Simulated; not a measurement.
# Molecular dynamics of BrFH₂

Input file:

```yaml
crystal:
  periodic: [false, false, false]
  atoms:
    - { symbol: F, position_ang: [0.341819, -0.272636, -1.247978] }
    - { symbol: H, position_ang: [0.809549, 0.525541, -1.323622] }
    - { symbol: Br, position_ang: [-0.774255, -0.000641, 1.964061] }
    - { symbol: H, position_ang: [-0.377212, -0.252264, 0.607638] }
basis:
  gaussian: { orbitals: def2-SVP }
hamiltonian:
  xc: b3lyp
md:
  timestep: 0.5
  n_steps: 250
  ensemble: nvt_langevin
  temperature: 1000.0
  initial_velocities: maxwell_boltzmann
  seed: 855877
  friction: 0.005
```

Launched with:

```bash
$ dft run input.yaml --threads 1 --pin off --max-ram 2048MiB --backend cpu --events-out ev --progress --plain --runs-dir out
```

It starts from a relaxed structure.

Output, in part (one step line in 3, the closing report, with atoms numbered from 0):

```
md step     0: t =     0.00 fs  T =   750.0 K  F+E_penalty+E_count = -72785.96024821 eV  E_kin = 0.387780 eV  (20 SCF iters)
md step     3: t =     1.50 fs  T =   685.5 K  F+E_penalty+E_count = -72785.94718319 eV  E_kin = 0.354418 eV  (23 SCF iters)
md step     6: t =     3.00 fs  T =   678.4 K  F+E_penalty+E_count = -72785.95366383 eV  E_kin = 0.350746 eV  (23 SCF iters)
md step     9: t =     4.50 fs  T =   661.6 K  F+E_penalty+E_count = -72785.95256104 eV  E_kin = 0.342069 eV  (23 SCF iters)
md step    12: t =     6.00 fs  T =   595.8 K  F+E_penalty+E_count = -72785.94444267 eV  E_kin = 0.308062 eV  (22 SCF iters)
md step    15: t =     7.50 fs  T =   695.8 K  F+E_penalty+E_count = -72785.94707037 eV  E_kin = 0.359754 eV  (23 SCF iters)
md step    18: t =     9.00 fs  T =   646.2 K  F+E_penalty+E_count = -72785.94331030 eV  E_kin = 0.334114 eV  (22 SCF iters)
md step    21: t =    10.50 fs  T =   621.6 K  F+E_penalty+E_count = -72785.94169101 eV  E_kin = 0.321375 eV  (24 SCF iters)
md step    24: t =    12.00 fs  T =   522.4 K  F+E_penalty+E_count = -72785.93817673 eV  E_kin = 0.270108 eV  (23 SCF iters)
md step    27: t =    13.50 fs  T =   577.9 K  F+E_penalty+E_count = -72785.93261772 eV  E_kin = 0.298783 eV  (23 SCF iters)
md step    30: t =    15.00 fs  T =   689.9 K  F+E_penalty+E_count = -72785.92804538 eV  E_kin = 0.356727 eV  (23 SCF iters)
md step    33: t =    16.50 fs  T =   787.6 K  F+E_penalty+E_count = -72785.92413375 eV  E_kin = 0.407239 eV  (22 SCF iters)
md step    36: t =    18.00 fs  T =   831.7 K  F+E_penalty+E_count = -72785.92027668 eV  E_kin = 0.430031 eV  (21 SCF iters)
md step    39: t =    19.50 fs  T =   857.2 K  F+E_penalty+E_count = -72785.91622156 eV  E_kin = 0.443191 eV  (24 SCF iters)
md step    42: t =    21.00 fs  T =   725.0 K  F+E_penalty+E_count = -72785.91057369 eV  E_kin = 0.374866 eV  (23 SCF iters)
md step    45: t =    22.50 fs  T =   821.9 K  F+E_penalty+E_count = -72785.90420887 eV  E_kin = 0.424940 eV  (20 SCF iters)
md step    48: t =    24.00 fs  T =   875.1 K  F+E_penalty+E_count = -72785.90696728 eV  E_kin = 0.452469 eV  (23 SCF iters)
md step    51: t =    25.50 fs  T =   818.5 K  F+E_penalty+E_count = -72785.90732485 eV  E_kin = 0.423203 eV  (23 SCF iters)
md step    54: t =    27.00 fs  T =   729.2 K  F+E_penalty+E_count = -72785.90193753 eV  E_kin = 0.377011 eV  (23 SCF iters)
md step    57: t =    28.50 fs  T =   781.1 K  F+E_penalty+E_count = -72785.89569408 eV  E_kin = 0.403848 eV  (23 SCF iters)
md step    60: t =    30.00 fs  T =   799.7 K  F+E_penalty+E_count = -72785.88871261 eV  E_kin = 0.413476 eV  (23 SCF iters)
md step    63: t =    31.50 fs  T =   890.7 K  F+E_penalty+E_count = -72785.89244245 eV  E_kin = 0.460545 eV  (23 SCF iters)
md step    66: t =    33.00 fs  T =  1013.0 K  F+E_penalty+E_count = -72785.89390387 eV  E_kin = 0.523738 eV  (23 SCF iters)
md step    69: t =    34.50 fs  T =   959.5 K  F+E_penalty+E_count = -72785.87283722 eV  E_kin = 0.496105 eV  (23 SCF iters)
md step    72: t =    36.00 fs  T =  1046.8 K  F+E_penalty+E_count = -72785.88728182 eV  E_kin = 0.541236 eV  (23 SCF iters)
md step    75: t =    37.50 fs  T =  1146.9 K  F+E_penalty+E_count = -72785.90224228 eV  E_kin = 0.592989 eV  (22 SCF iters)
md step    78: t =    39.00 fs  T =  1027.0 K  F+E_penalty+E_count = -72785.87012109 eV  E_kin = 0.530976 eV  (23 SCF iters)
md step    81: t =    40.50 fs  T =  1010.6 K  F+E_penalty+E_count = -72785.88590788 eV  E_kin = 0.522499 eV  (23 SCF iters)
md step    84: t =    42.00 fs  T =  1038.0 K  F+E_penalty+E_count = -72785.90814901 eV  E_kin = 0.536703 eV  (23 SCF iters)
md step    87: t =    43.50 fs  T =  1083.4 K  F+E_penalty+E_count = -72785.90560203 eV  E_kin = 0.560179 eV  (23 SCF iters)
md step    90: t =    45.00 fs  T =  1166.8 K  F+E_penalty+E_count = -72785.91835306 eV  E_kin = 0.603283 eV  (23 SCF iters)
md step    93: t =    46.50 fs  T =   980.1 K  F+E_penalty+E_count = -72785.87448806 eV  E_kin = 0.506757 eV  (23 SCF iters)
md step    96: t =    48.00 fs  T =   939.4 K  F+E_penalty+E_count = -72785.87001115 eV  E_kin = 0.485698 eV  (23 SCF iters)
md step    99: t =    49.50 fs  T =  1081.7 K  F+E_penalty+E_count = -72785.89394235 eV  E_kin = 0.559280 eV  (23 SCF iters)
md step   102: t =    51.00 fs  T =   947.3 K  F+E_penalty+E_count = -72785.86157158 eV  E_kin = 0.489811 eV  (23 SCF iters)
md step   105: t =    52.50 fs  T =   980.2 K  F+E_penalty+E_count = -72785.86469874 eV  E_kin = 0.506782 eV  (23 SCF iters)
md step   108: t =    54.00 fs  T =   970.9 K  F+E_penalty+E_count = -72785.84445099 eV  E_kin = 0.501994 eV  (23 SCF iters)
md step   111: t =    55.50 fs  T =   936.5 K  F+E_penalty+E_count = -72785.82023904 eV  E_kin = 0.484209 eV  (23 SCF iters)
md step   114: t =    57.00 fs  T =   904.9 K  F+E_penalty+E_count = -72785.82722476 eV  E_kin = 0.467880 eV  (23 SCF iters)
md step   117: t =    58.50 fs  T =   839.4 K  F+E_penalty+E_count = -72785.78855237 eV  E_kin = 0.433991 eV  (23 SCF iters)
md step   120: t =    60.00 fs  T =   771.3 K  F+E_penalty+E_count = -72785.76480529 eV  E_kin = 0.398818 eV  (23 SCF iters)
md step   123: t =    61.50 fs  T =   720.9 K  F+E_penalty+E_count = -72785.75465272 eV  E_kin = 0.372711 eV  (23 SCF iters)
md step   126: t =    63.00 fs  T =   686.1 K  F+E_penalty+E_count = -72785.74735787 eV  E_kin = 0.354721 eV  (24 SCF iters)
md step   129: t =    64.50 fs  T =   687.3 K  F+E_penalty+E_count = -72785.75793898 eV  E_kin = 0.355380 eV  (23 SCF iters)
md step   132: t =    66.00 fs  T =   610.5 K  F+E_penalty+E_count = -72785.73767794 eV  E_kin = 0.315653 eV  (23 SCF iters)
md step   135: t =    67.50 fs  T =   556.0 K  F+E_penalty+E_count = -72785.73451487 eV  E_kin = 0.287465 eV  (21 SCF iters)
md step   138: t =    69.00 fs  T =   568.9 K  F+E_penalty+E_count = -72785.77772103 eV  E_kin = 0.294126 eV  (23 SCF iters)
md step   141: t =    70.50 fs  T =   480.5 K  F+E_penalty+E_count = -72785.77209283 eV  E_kin = 0.248423 eV  (24 SCF iters)
md step   144: t =    72.00 fs  T =   520.5 K  F+E_penalty+E_count = -72785.78217171 eV  E_kin = 0.269128 eV  (24 SCF iters)
md step   147: t =    73.50 fs  T =   534.7 K  F+E_penalty+E_count = -72785.80285024 eV  E_kin = 0.276481 eV  (23 SCF iters)
md step   150: t =    75.00 fs  T =   497.8 K  F+E_penalty+E_count = -72785.80829576 eV  E_kin = 0.257371 eV  (23 SCF iters)
md step   153: t =    76.50 fs  T =   584.0 K  F+E_penalty+E_count = -72785.85863898 eV  E_kin = 0.301963 eV  (23 SCF iters)
md step   156: t =    78.00 fs  T =   667.4 K  F+E_penalty+E_count = -72785.87824755 eV  E_kin = 0.345059 eV  (23 SCF iters)
md step   159: t =    79.50 fs  T =   615.3 K  F+E_penalty+E_count = -72785.86134316 eV  E_kin = 0.318116 eV  (23 SCF iters)
md step   162: t =    81.00 fs  T =   611.1 K  F+E_penalty+E_count = -72785.88457490 eV  E_kin = 0.315964 eV  (23 SCF iters)
md step   165: t =    82.50 fs  T =   687.5 K  F+E_penalty+E_count = -72785.90658210 eV  E_kin = 0.355487 eV  (23 SCF iters)
md step   168: t =    84.00 fs  T =   728.8 K  F+E_penalty+E_count = -72785.90660098 eV  E_kin = 0.376809 eV  (24 SCF iters)
md step   171: t =    85.50 fs  T =   679.4 K  F+E_penalty+E_count = -72785.91043279 eV  E_kin = 0.351277 eV  (23 SCF iters)
md step   174: t =    87.00 fs  T =   677.8 K  F+E_penalty+E_count = -72785.90487333 eV  E_kin = 0.350435 eV  (22 SCF iters)
md step   177: t =    88.50 fs  T =   660.6 K  F+E_penalty+E_count = -72785.88263467 eV  E_kin = 0.341572 eV  (23 SCF iters)
md step   180: t =    90.00 fs  T =   673.1 K  F+E_penalty+E_count = -72785.90043882 eV  E_kin = 0.347997 eV  (22 SCF iters)
md step   183: t =    91.50 fs  T =   610.2 K  F+E_penalty+E_count = -72785.90451599 eV  E_kin = 0.315497 eV  (22 SCF iters)
md step   186: t =    93.00 fs  T =   635.4 K  F+E_penalty+E_count = -72785.88573037 eV  E_kin = 0.328536 eV  (23 SCF iters)
md step   189: t =    94.50 fs  T =   486.6 K  F+E_penalty+E_count = -72785.86061381 eV  E_kin = 0.251596 eV  (23 SCF iters)
md step   192: t =    96.00 fs  T =   489.6 K  F+E_penalty+E_count = -72785.83307363 eV  E_kin = 0.253146 eV  (23 SCF iters)
md step   195: t =    97.50 fs  T =   527.4 K  F+E_penalty+E_count = -72785.85313077 eV  E_kin = 0.272695 eV  (24 SCF iters)
md step   198: t =    99.00 fs  T =   525.6 K  F+E_penalty+E_count = -72785.86968931 eV  E_kin = 0.271732 eV  (24 SCF iters)
md step   201: t =   100.50 fs  T =   486.7 K  F+E_penalty+E_count = -72785.85357058 eV  E_kin = 0.251648 eV  (23 SCF iters)
md step   204: t =   102.00 fs  T =   437.7 K  F+E_penalty+E_count = -72785.83652835 eV  E_kin = 0.226329 eV  (22 SCF iters)
md step   207: t =   103.50 fs  T =   432.0 K  F+E_penalty+E_count = -72785.84136466 eV  E_kin = 0.223355 eV  (24 SCF iters)
md step   210: t =   105.00 fs  T =   410.7 K  F+E_penalty+E_count = -72785.85248369 eV  E_kin = 0.212329 eV  (23 SCF iters)
md step   213: t =   106.50 fs  T =   411.5 K  F+E_penalty+E_count = -72785.84775225 eV  E_kin = 0.212782 eV  (22 SCF iters)
md step   216: t =   108.00 fs  T =   329.1 K  F+E_penalty+E_count = -72785.82837105 eV  E_kin = 0.170150 eV  (23 SCF iters)
md step   219: t =   109.50 fs  T =   310.2 K  F+E_penalty+E_count = -72785.83940588 eV  E_kin = 0.160385 eV  (23 SCF iters)
md step   222: t =   111.00 fs  T =   333.0 K  F+E_penalty+E_count = -72785.86230021 eV  E_kin = 0.172172 eV  (22 SCF iters)
md step   225: t =   112.50 fs  T =   343.3 K  F+E_penalty+E_count = -72785.85420539 eV  E_kin = 0.177513 eV  (24 SCF iters)
md step   228: t =   114.00 fs  T =   305.9 K  F+E_penalty+E_count = -72785.82796779 eV  E_kin = 0.158154 eV  (24 SCF iters)
md step   231: t =   115.50 fs  T =   396.0 K  F+E_penalty+E_count = -72785.84774232 eV  E_kin = 0.204749 eV  (24 SCF iters)
md step   234: t =   117.00 fs  T =   452.6 K  F+E_penalty+E_count = -72785.88024799 eV  E_kin = 0.234015 eV  (23 SCF iters)
md step   237: t =   118.50 fs  T =   441.6 K  F+E_penalty+E_count = -72785.88762630 eV  E_kin = 0.228335 eV  (23 SCF iters)
md step   240: t =   120.00 fs  T =   397.0 K  F+E_penalty+E_count = -72785.87223973 eV  E_kin = 0.205249 eV  (23 SCF iters)
md step   243: t =   121.50 fs  T =   583.4 K  F+E_penalty+E_count = -72785.88782754 eV  E_kin = 0.301662 eV  (23 SCF iters)
md step   246: t =   123.00 fs  T =   590.0 K  F+E_penalty+E_count = -72785.91628858 eV  E_kin = 0.305035 eV  (22 SCF iters)
md step   249: t =   124.50 fs  T =   650.7 K  F+E_penalty+E_count = -72785.90287208 eV  E_kin = 0.336432 eV  (23 SCF iters)
md step   250: t =   125.00 fs  T =   618.7 K  F+E_penalty+E_count = -72785.89605568 eV  E_kin = 0.319912 eV  (22 SCF iters)
Total energy: -72785.89624133 eV, -2674.8323508165 hartree
Atom 0 at     0.980388     0.963755    -0.971195 Å, force    -0.029309     0.300836     0.705175 eV/Å
Atom 1 at     1.133510     0.772244    -1.851972 Å, force     0.090376    -0.222173    -0.799099 eV/Å
Atom 2 at    -0.802986    -0.296683     1.505117 Å, force     0.288835     0.364181    -0.720571 eV/Å
Atom 3 at    -0.212669     0.317246     0.299715 Å, force    -0.349903    -0.442845     0.814495 eV/Å
Dipole moment:     0.250646     0.079796    -0.689027 e Å
```

The run went to its last step. The mean temperature of the second half is 47 % below the set value. A run of 0.12 ps of so small a system gives no equilibrium averages.

The same pairs are bonded in the first frame and the last. Pairs count as bonded within 1.25 times the sum of covalent radii (0.12 Å more for H–H).

Last frame:

```xyz
4
Properties=species:S:1:pos:R:3
F 0.980 0.964 -0.971
H 1.133 0.772 -1.852
Br -0.803 -0.297 1.505
H -0.213 0.317 0.300
```

The run took 3.9 min on 1 CPU thread of a shared host.
